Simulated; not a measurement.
`C1[O][GeH2][SiH2]1`, one more setting.

```yaml
crystal:
  periodic: [false, false, false]
  atoms:
    - {symbol: C, position_ang: [-0.767832, 0.750619, -0.662866]}
    - {symbol: O, position_ang: [-0.905046, -0.653598, -0.916895]}
    - {symbol: Ge, position_ang: [0.318706, -1.477700, 0.149723]}
    - {symbol: Si, position_ang: [0.618700, 0.816421, 0.661960]}
    - {symbol: H, position_ang: [-0.502151, 1.278280, -1.586331]}
    - {symbol: H, position_ang: [-1.718979, 1.165198, -0.309398]}
    - {symbol: H, position_ang: [1.323353, -2.271410, -0.710024]}
    - {symbol: H, position_ang: [-0.388924, -2.456275, 1.108615]}
    - {symbol: H, position_ang: [0.220425, 1.310430, 2.007694]}
    - {symbol: H, position_ang: [1.884848, 1.486834, 0.260421]}
basis:
  gaussian: {orbitals: cc-pVTZ-DK, fitting: {mean_field: def2-universal-jkfit}}
total_charge: 1
magnetization: {spin_polarized: false, initial_magnetization: 1}
hamiltonian: {xc: {name: HF}}
correlation: {method: ccsd}
scf: {lower_state_search: light}
```

```sh
$ dft run in.yaml --threads 4 --pin off --events-out ev --progress --plain --max-ram 10444MiB
```

It prints (some lines left out):

```
Functional definition: HF
654 factors; integrals over basis functions are off by at most 1.1e0 eV
mean field evaluation 1: about -68091.8175 eV, gradient 5.8e1 eV
mean field evaluation 2: about -68086.1381 eV, gradient 7.8e1 eV
mean field evaluation 4: about -68099.4540 eV, gradient 9.7e0 eV
mean field evaluation 8: about -68099.7409 eV, gradient 1.7e-1 eV
mean field evaluation 16: about -68099.7373 eV, gradient 5.4e-1 eV
mean field evaluation 64: about -68100.4398 eV, gradient 4.6e-1 eV
mean field evaluation 96: about -68099.6349 eV, gradient 3.0e0 eV
mean field -68100.44035095 eV, -2502.6450227611 hartree, gradient 1.8e-6 eV, S^2 0.750000; 10 other end points of the search recorded, 0 dependent functions left out
mean field evaluation 160: about -68100.4210 eV, gradient 1.8e0 eV
mean field evaluation 192: about -68100.6096 eV, gradient 9.3e-2 eV
determinant -68100.44035095 eV, -2502.6450227611 hartree, with singles and doubles -68120.45850773 eV, -2503.3806764537 hartree
determinant -68099.74156433 eV, -2502.6193428264 hartree, with singles and doubles -68120.25002062 eV, -2503.3730146940 hartree
determinant -68100.44035095 eV, -2502.6450227611 hartree, with singles and doubles -68120.29205143 eV, -2503.3745592976 hartree
determinant -68099.74156433 eV, -2502.6193428264 hartree, with singles and doubles -68120.12158377 eV, -2503.3682947269 hartree
16 core orbitals not correlated: weight in the atoms' cores, before any rotation towards them, 1.000 or more for the frozen orbitals, at most 0.000 for the correlated occupied ones
reference -68100.44035095 eV, -2502.6450227611 hartree; 17, 16 occupied and 188, 189 virtual orbitals, 654 factors
second order -18.11026530 eV of doubles, -0.11017031 eV of singles
cycle   1  -19.85170040 eV  change    8.0e-8 eV  update   1.8e-6
Total energy: -68120.29205135 eV, -2503.3745592947 hartree
Relativity: scalar
```

Run time 4.4 min (4 threads of an Intel Xeon 6975P-C on a shared host); peak host memory 9 GiB.
